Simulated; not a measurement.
Reactions of C4H7Ga, SMILES `C=C=[C](C)[GaH2]`.

Gas-phase electronic energies from the program, PBE0-D4/def2-TZVP geometries. CCSD(T)/CBS is the MP2 limit (def2-TZVPP, def2-QZVPP) plus CCSD(T) − MP2 in def2-TZVPP, frozen cores. This one scheme is used for every species. DFT in def2-TZVPP. For As, Ga outer-core shells are correlated without core-valence functions, which leaves a few kJ/mol of doubt a bond. Scalar relativity is left out up to krypton. Each species was taken in one conformer, which may not be the lowest.

```json
{"reaction": "`C=C=[C](C)[GaH2]` + H₂ → `[GaH3]` + `C=C=CC`", "CCSD(T)/CBS(def2) (kJ/mol)": "3"}
{"reaction": "`C=C=[C](C)[GaH2]` + `CO[SiH](C)O` → `C[SiH](O)[GaH2]` + `C=C=C(C)OC`", "CCSD(T)/CBS(def2) (kJ/mol)": "?"}
{"reaction": "`C=C=[C](C)[GaH2]` + `B1CN1` → `[GaH2][N]1BC1` + `C=C=CC`", "CCSD(T)/CBS(def2) (kJ/mol)": "?"}
{"reaction": "`C=C=[C](C)[GaH2]` + `[AsH3]` → `[GaH2][AsH2]` + `C=C=CC`", "CCSD(T)/CBS(def2) (kJ/mol)": "-47"}
{"reaction": "`C=C=[C](C)[GaH2]` + `BCOC` → `BC[O][GaH2]` + `C=C=C(C)C`", "CCSD(T)/CBS(def2) (kJ/mol)": "-101"}
{"reaction": "`C=C=[C](C)[GaH2]` + `NB1CS1` → `[GaH2][NH]B1CS1` + `C=C=CC`", "CCSD(T)/CBS(def2) (kJ/mol)": "-42"}
{"reaction": "`C=C=[C](C)[GaH2]` + `CC=O` → `C[C](=O)[GaH2]` + `C=C=CC`", "CCSD(T)/CBS(def2) (kJ/mol)": "34"}
{"reaction": "`C=C=[C](C)[GaH2]` + H₂O → `C=C=C(C)O` + `[GaH3]`", "CCSD(T)/CBS(def2) (kJ/mol)": "93"}
{"reaction": "`C=C=[C](C)[GaH2]` + HCl → `C=C=C(C)Cl` + `[GaH3]`", "CCSD(T)/CBS(def2) (kJ/mol)": "82"}
{"reaction": "`C=C=[C](C)[GaH2]` → `C#C[CH2][GaH][CH3]`", "CCSD(T)/CBS(def2) (kJ/mol)": "?"}
```

Fill in the missing values. (An estimate is asked.)

The calculation gave: `C=C=[C](C)[GaH2]` + `CO[SiH](C)O` → `C[SiH](O)[GaH2]` + `C=C=C(C)OC`: +206.6 kJ/mol; `C=C=[C](C)[GaH2]` + `B1CN1` → `[GaH2][N]1BC1` + `C=C=CC`: -54.4 kJ/mol; `C=C=[C](C)[GaH2]` → `C#C[CH2][GaH][CH3]`: -17.5 kJ/mol.

Largest T1 diagnostic: 0.017, for `C[C](=O)[GaH2]`.

Wall times of runs on species here (2 to 14 atoms): PBE0-D4/def2-TZVPP single point (23 runs), 0.05 to 13 s each on 2 to 4 threads, plus one NVIDIA H100 GPU for one of the runs; PBE0-D4/def2-TZVP vibrational analysis (21 runs), 0.15 s to 4.6 min each on 2 to 4 threads, plus one NVIDIA H100 GPU for one of the runs. They ran on various AMD EPYC, Arm Neoverse and Intel Xeon processors (where recorded). Some hosts and some GPUs were shared with other jobs. The program was a development build.
